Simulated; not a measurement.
Species: the silver ion Ag+. Configuration: [Kr] 4d10. Calculated with a radial shooting solver on a logarithmic mesh with Libxc functionals: scalar-relativistic Kohn-Sham, PBE, spin-polarised, spherical densities, finite nucleus; Fermi nuclear charge, rms radius 4.5454 fm.

Normalised radial functions P(r) = r R(r), r in bohr:

```
   r/bohr * 4d, o 5s (the largest magnitude, 0.902, reaches the edge; | marks zero, & curves that meet)
 0.001426                             *o
 0.001646                             *o
 0.001901                             *o
 0.002196                             *o
 0.002536                             *o
 0.002929                             *o
 0.003382                             *o
 0.003906                             *o
 0.004511                             *o
  0.00521                             * o
 0.006017                             * o
 0.006949                             * o
 0.008025                             * o
 0.009268                             * o
   0.0107                             * o
  0.01236                             * o
  0.01428                             * o
  0.01649                             * o
  0.01904                             * o
  0.02199                             * o
  0.02539                             * o
  0.02933                             *o
  0.03387                             |&
  0.03912                             o*
  0.04517                            o|*
  0.05217                           o | *
  0.06025                          o  | *
  0.06958                          o  |  *
  0.08036                         o   |   *
  0.09281                         o   |     *
   0.1072                          o  |      *
   0.1238                          o  |        *
    0.143                            o|          *
   0.1651                             |o          *
   0.1907                             |  o         *
   0.2202                             |    o        *
   0.2543                             |     o      *
   0.2937                             |     o    *
   0.3392                             |   o   *
   0.3917                             | o *
   0.4524                           *o|
   0.5225                     *  o    |
   0.6034               *     o       |
   0.6968         *          o        |
   0.8048     *               o       |
   0.9294  *                    o     |
    1.073  *                         o|
     1.24   *                         |   o
    1.432      *                      |         o
    1.653         *                   |              o
    1.909             *               |                 o
    2.205                *            |                   o
    2.547                   *         |                   o
    2.941                      *      |                 o
    3.397                        *    |               o
    3.923                          *  |           o
     4.53                           * |        o
    5.232                            *|     o
    6.042                             *  o
    6.978                             * o
    8.059                             *o
    9.307                             &
```

4d: eigenvalue -15.639 eV, 1 radial node at r = 0.431 bohr, <r> = 1.39 bohr, 90 % of the charge inside 2.24 bohr. 5s (empty): eigenvalue -11.285 eV, 4 radial nodes at r = 0.0391, 0.156, 0.425, 1.11 bohr, <r> = 2.83 bohr, 90 % of the charge inside 4.21 bohr.

Timing: the calculation behind this took 0.15 s of wall time on one thread (processor not recorded).
